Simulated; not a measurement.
Two isomers of CH7FO2Si2: A = `CO[SiH2][SiH](O)F`, B = `O[SiH2]C[SiH](O)F`.

Isolated molecules relaxed with PBE0-D4/def2-TZVP; ΔE leaves out vibrations. CBS: MP2 limit from def2 TZ/QZ plus the TZ coupled-cluster correction, frozen cores. Functionals use def2-TZVPP. B3LYP here is the variant with VWN-RPA as its local correlation; programs differ in this. Each species was taken in one conformer, which may not be the lowest.

**Question.** Which isomer does CCSD(T)/CBS put lower? Give the gap. (Estimate.)

**Answer.** The calculation gave: B, by 154.5 kJ/mol.

**Question.** Give E(B) − E(A) in kJ/mol with B3LYP, B2PLYP, CCSD/def2-TZVPP, CCSD(T)/def2-TZVPP, PBE-D4, ωB97M-V, B3LYP-D4. (An estimate is asked.)

**Answer.** The program gave: B3LYP -134.0, B2PLYP -145.4, CCSD/def2-TZVPP -150.3, CCSD(T)/def2-TZVPP -152.4, PBE-D4 -137.9, ωB97M-V -158.3, B3LYP-D4 -140.9. None reverses the order clearly.

Largest T1 diagnostic: 0.012.

In def2-TZVPP, CCSD(T) changes the Hartree–Fock value by −19.1 kJ/mol (the triples alone add −2.1 kJ/mol) and MP2 changes it by −31.7 kJ/mol. The D4 term adds −7.0 kJ/mol with B3LYP and −3.6 kJ/mol with PBE0; it sums over pairs of atoms, weighted by their polarisabilities, and B3LYP, whose exchange is more repulsive, gets the larger term.

Wall times of runs on species here (13 atoms): PBE-D4/def2-TZVPP single point (2 runs), 3.3 to 4.5 s each; PBE0-D4/def2-TZVP relaxation (2 runs), 35 to 41 s each. They ran on one NVIDIA H100 GPU, with 2 threads of AMD EPYC 7R13. The hosts and some GPUs were shared, so the times are rough. The program was a development build.
